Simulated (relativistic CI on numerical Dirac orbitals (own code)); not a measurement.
Forbidden transitions in Ts⁶⁴⁺

Calculated at this level of theory: Dirac-Coulomb-Breit CI, orbitals from a KLI potential per configuration, model QED (radiative potential, 1s self-energy scaled to tabulated hydrogen-like ionisation energies up to Z = 110 and extrapolated), unscaled Slater integrals (own radial code, finite nucleus).

Configuration list (outside the closed core [Ar] 3d10 4p6 4d10): 4s2 4f7, 4s2 4f6 5s, 4s2 4f5 5s2, 4s 4f8, 4f9, 4f7 5s2. Levels of other configurations are missing.

| λ vac (nm) | Lower | Upper | Type | A (s⁻¹) | log gf |
| --- | --- | --- | --- | --- | --- |
| 14.316 | 4s2 4f7 4D°_7/2 [1] | 4s2 4f7 2F°_5/2 [19] | M1 | 2.91e+04 | -6.27 |
| 17.790 | 4s2 4f7 4D°_7/2 [1] | 4s2 4f7 2G°_7/2 [15] | M1 | 1.86e+04 | -6.15 |
| 18.619 | 4s2 4f7 4D°_7/2 [1] | 4s2 4f7 4D°_5/2 [13] | M1 | 6.96e+04 | -5.66 |
| 20.653 | 4s2 4f7 4D°_7/2 [1] | 4s2 4f7 2G°_9/2 [9] | M1 | 9.74e+04 | -5.21 |
| 21.317 | 4s2 4f7 6P°_7/2 [2] | 4s2 4f7 6P°_5/2 [23] | M1 | 1.47e+06 | -4.22 |
| 21.606 | 4s2 4f7 4D°_7/2 [1] | 4s2 4f7 2F°_7/2 [7] | M1 | 7.40e+04 | -5.38 |
| 22.470 | 4s2 4f7 6P°_7/2 [2] | 4s2 4f7 6D°_9/2 [21] | M1 | 8.91e+05 | -4.17 |
| 23.985 | 4s2 4f7 4D°_7/2 [1] | 4s2 4f7 4F°_5/2 [4] | M1 | 2.18e+06 | -3.95 |
| 24.230 | 4s2 4f7 4D°_7/2 [1] | 4s2 4f7 4H°_9/2 [3] | M1 | 1.18e+06 | -3.98 |
| 24.586 | 4s2 4f7 4H°_9/2 [3] | 4s2 4f7 6I°_11/2 [24] | M1 | 1.14e+06 | -3.91 |
| 24.972 | 4s2 4f7 4F°_5/2 [4] | 4s2 4f7 6P°_5/2 [23] | M1 | 1.87e+06 | -3.98 |
| 25.701 | 4s2 4f7 6P°_7/2 [2] | 4s2 4f7 8S°_7/2 [20] | M1 | 3.53e+06 | -3.55 |
| 26.275 | 4s2 4f7 4H°_9/2 [3] | 4s2 4f7 6D°_9/2 [21] | M1 | 1.09e+06 | -3.95 |
| 26.458 | 4s2 4f7 2L°_17/2 [5] | 4s2 4f7 6I°_17/2 [22] | M1 | 1.60e+06 | -3.52 |
| 28.206 | 4s2 4f7 2F°_7/2 [7] | 4s2 4f7 6P°_5/2 [23] | M1 | 2.64e+05 | -4.72 |
| 28.549 | 4s2 4f7 6P°_7/2 [2] | 4s2 4f7 2F°_5/2 [19] | M1 | 9.59e+03 | -6.15 |
| 28.714 | 4s2 4f7 4D°_7/2 [1] | 4s2 4f7 6P°_7/2 [2] | M1 | 1.81e+06 | -3.75 |
| 29.812 | 4s2 4f7 2H°_11/2 [6] | 4s2 4f7 6D°_9/2 [21] | M1 | 2.44e+05 | -4.49 |
| 30.260 | 4s2 4f7 2F°_7/2 [7] | 4s2 4f7 6D°_9/2 [21] | M1 | 2.12e+05 | -4.54 |
| 30.533 | 4s2 4f7 4S°_3/2 [10] | 4s2 4f7 6P°_5/2 [23] | M1 | 7.42e+04 | -5.21 |
| 30.804 | 4s2 4f7 4H°_9/2 [3] | 4s2 4f7 8S°_7/2 [20] | M1 | 1.27e+05 | -4.84 |
| 32.693 | 4s2 4f7 4I°_15/2 [11] | 4s2 4f7 6I°_17/2 [22] | M1 | 6.63e+04 | -4.72 |
| 35.510 | 4s2 4f7 4F°_5/2 [4] | 4s2 4f7 2F°_5/2 [19] | M1 | 1.02e+04 | -5.93 |
| 42.427 | 4s2 4f7 2F°_7/2 [7] | 4s2 4f7 2F°_5/2 [19] | M1 | 9.38e+03 | -5.82 |
| 46.758 | 4s2 4f7 6P°_7/2 [2] | 4s2 4f7 2G°_7/2 [15] | M1 | 5.78e+03 | -5.82 |
| 52.960 | 4s2 4f7 6P°_7/2 [2] | 4s2 4f7 4D°_5/2 [13] | M1 | 8.37e+03 | -5.68 |
| 59.226 | 4s2 4f7 4F°_5/2 [4] | 4s2 4f7 4D°_3/2 [16] | M1 | 2.19e+04 | -5.34 |
| 83.220 | 4s2 4f7 4F°_5/2 [4] | 4s2 4f7 4D°_5/2 [13] | M1 | 1.14e+04 | -5.15 |
| 87.280 | 4s2 4f7 6P°_7/2 [2] | 4s2 4f7 2F°_7/2 [7] | M1 | 1.61e+04 | -4.83 |
| 88.013 | 4s2 4f7 4H°_9/2 [3] | 4s2 4f7 4H°_11/2 [12] | M1 | 3.50e+03 | -5.31 |

Terms are leading LS components. Brackets give the number of a level in order of energy, since labels repeat. The list gives strong lines, with weight on those to low levels, among the lowest 200 of 2202 levels, so that lines to higher ones, which can be the strongest, are missing. Levels whose partners in the same complex of configurations lie outside the list can be far off, and so can their lines. Rates are taken at the computed energies, electric ones in the length gauge.

At this charge energies of transitions that change n are usually good to better than 1 %, and those within a shell (Δn = 0) to a few per cent.

LS names give the leading component of a level, which can be under half, so a name can repeat, a term be missing and a line seem to break the LS rules.

The run behind this took 0.95 s (wall time) on one thread (processor not recorded).
